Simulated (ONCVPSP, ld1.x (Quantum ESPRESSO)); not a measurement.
# Pseudopotentials across the periodic table

Generated with ld1.x 7.5 (TM, RRKJ, ultrasoft, PAW), atompaw 4.2 or ONCVPSP 4.0.1. The cutoff is in Ry: for ld1.x and atompaw files where the sum of valence levels is converged to 10 mRy in a Bessel basis, for ONCV files where the hardest occupied wave has 1 mHa per electron of residual kinetic energy. The error is the largest all-electron minus pseudo excitation energy over each file’s own test configurations (ionisations up to +4, promotions, holes and added fractions of an electron), all of which were solved. The labels leave out finer settings (local radius, basis sizes, second energies), which also bear on the numbers. Spin-polarised tests are not counted. The rows are a selection from randomly drawn settings: files with unsolved tests, undetermined cutoffs or missed reference levels are left out.

A true bound ghost makes a file unfit for plane-wave use even where its test errors are small: the radial tests pick states by their node count and pass the ghost by.

| element | potential | cutoff (Ry) | largest error (meV) | bound ghosts |
| --- | --- | --- | --- | --- |
| Al | ONCV, PBE, scalar-relativistic, rc 1.20/1.25/1.15 (spd), local smoothed, core correction yes, reference 2s2 2p6 3s2 3p0.5, qcut 7.9/11.5/9.8, projectors 2/2/1 | 104 | -1.5 | none |
| Pd | TM, LDA (PZ), scalar-relativistic, rc 1.35/1.10/1.20 (spd), local smoothed, core correction yes, reference 4s2 4p6 4d10 5s0 5p0 | 140 | +481 | none |
| Pd | ONCV, PBE, fully relativistic, rc 1.25/1.70/1.95 (spd), local smoothed, core correction yes, reference 4s2 4p6 4d9.5, qcut 8.9/10.3/7.1, projectors 2/3/2 | 66 | -139 | none |
| Pt | ONCV, LDA (Perdew-Wang 92), scalar-relativistic, rc 1.55/1.85/2.00 (spd), local smoothed, core correction yes, reference 5s2 5p6 5d7, qcut 10.1/6.1/8.9, projectors 2/2/3 | 64 | +14 | none |
| Po | ONCV, LDA (Perdew-Zunger), fully relativistic, rc 1.70/2.20/1.30 (spd), local smoothed, core correction yes, reference 5d10 6s2 6p4, qcut 3/3.4/6.8, projectors 2/3/2 | 87 | -28 | s, p3/2 |

(1) Fill in the row for Co: ONCV, PBE, scalar-relativistic, rc 1.30/1.25/1.45 (spd), local smoothed, core correction yes, reference 3s2 3p6 3d6, qcut 8/13.7/12.2, projectors 2/1/1.

(2) Fill in the row for Cu: ONCV, PBE, scalar-relativistic, rc 0.95/0.85/1.50/1.30 (spdf), local smoothed, core correction no, reference 3s2 3p6 3d10 4s0.5, qcut 13.9/18/12.5/7.9, projectors 3/2/2/2.

Results:

(1) cutoff 106 Ry, largest error +20 meV, bound ghosts: none.

(2) cutoff 183 Ry, largest error +5.4 meV, bound ghosts: none.

Timing: 7 timed runs behind this needed 3 to 6.7 s of wall time each (median 5.5 s), on one thread (processor not recorded).
